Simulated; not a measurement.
Consider the formal exchange of groups at a C–O bond: `BOC(F)Br` + `C[SiH3]` → `C[SiH2]C(F)Br` + `BO`.

Isolated molecules relaxed with PBE0-D4/def2-TZVP; ΔE leaves out vibrations. CCSD(T)/CBS adds triple-zeta CCSD(T) − MP2 to the extrapolated MP2 energy (def2 sets, frozen cores). This one scheme is used for every species. DFT in def2-TZVPP. For Br outer-core shells are correlated without core-valence functions, which leaves a few kJ/mol of doubt a bond. Scalar relativity is left out up to krypton. Each species was taken in one conformer, which may not be the lowest.

`BOC(F)Br`:

Z-matrix (Å, degrees):
```
C
O 1 1.368
Br 1 1.949 2 110.0
F 1 1.339 2 108.5 3 -118.8
H 1 1.091 2 113.0 3 119.2
B 2 1.357 1 121.3 3 -110.8
H 6 1.198 2 119.5 1 -0.5
H 6 1.190 2 116.4 1 179.8
```

`C[SiH3]`:

Z-matrix (Å, degrees):
```
C
Si 1 1.871
H 1 1.092 2 110.8
H 1 1.092 2 110.8 3 -120.0
H 1 1.092 2 110.8 3 120.0
H 2 1.488 1 110.7 3 -179.9
H 2 1.488 1 110.7 3 -59.9
H 2 1.488 1 110.7 3 60.1
```

`C[SiH2]C(F)Br`:

Cartesian coordinates in Å:
```
C 0.510 -0.916 1.181
Si 0.161 0.715 0.358
C -0.706 0.431 -1.317
F -1.883 -0.249 -1.155
Br 0.473 -0.610 -2.480
H 1.194 -1.516 0.578
H -0.417 -1.478 1.316
H 0.960 -0.758 2.164
H 1.390 1.495 0.068
H -0.768 1.547 1.172
H -0.914 1.339 -1.885
```

`BO`:

Z-matrix (Å, degrees):
```
B
O 1 1.348
H 1 1.196 2 116.8
H 1 1.202 2 120.7 3 -180.0
H 2 0.961 1 113.5 3 180.0
```

```json
{"level": "ωB97X-V", "ΔE (kJ/mol)": "-38.8"}
{"level": "PBE0", "ΔE (kJ/mol)": "-39.0"}
{"level": "HF/def2-TZVPP", "ΔE (kJ/mol)": "-25.7"}
{"level": "CCSD/def2-TZVPP", "ΔE (kJ/mol)": "-39.9"}
```

**Question.** What does CCSD(T)/CBS give? (Best estimate.)

**Answer.** The calculation gave: -47.4 kJ/mol. The listed levels differ from it by 8.6, 8.4, 21.7, 7.5 kJ/mol.

Largest T1 diagnostic among the species: 0.014.

The D4 term adds −5.1 kJ/mol with B3LYP and −2.9 kJ/mol with PBE0; it sums over pairs of atoms, weighted by their polarisabilities, and B3LYP, whose exchange is more repulsive, gets the larger term. In def2-TZVPP, CCSD(T) changes the Hartree–Fock value by −15.2 kJ/mol (the triples alone add −0.9 kJ/mol) and MP2 changes it by −20.0 kJ/mol.

CCSD(T)/CBS has its own doubt, a few kJ/mol and more with outer-core shells, so smaller differences from it don't rank the levels.

B3LYP here is the variant with VWN-RPA as its local correlation; programs differ in this.

Wall-clock times of runs on species here (5 to 11 atoms): PBE0-D4/def2-TZVPP single point (4 runs), 0.65 to 6.5 s each on 2 to 4 threads; CCSD(T)/def2-TZVPP single point (4 runs), 2.5 s to 1.9 min each on 2 to 4 threads, plus one NVIDIA H100 GPU for one of the runs; wB97X-V/def2-TZVPP single point (4 runs), 2.1 to 15 s each on 2 to 4 threads; PBE0-D4/def2-TZVP relaxation (4 runs), 2.9 to 29 s each on 2 to 4 threads, plus one NVIDIA H100 GPU for one of the runs; PBE0-D4/def2-TZVP vibrational analysis (3 runs), 13 to 87 s each on 2 to 4 threads. They ran on AMD EPYC 7R13 or Arm Neoverse V2 (where recorded). Some hosts and some GPUs were shared with other jobs. The program was a development build.
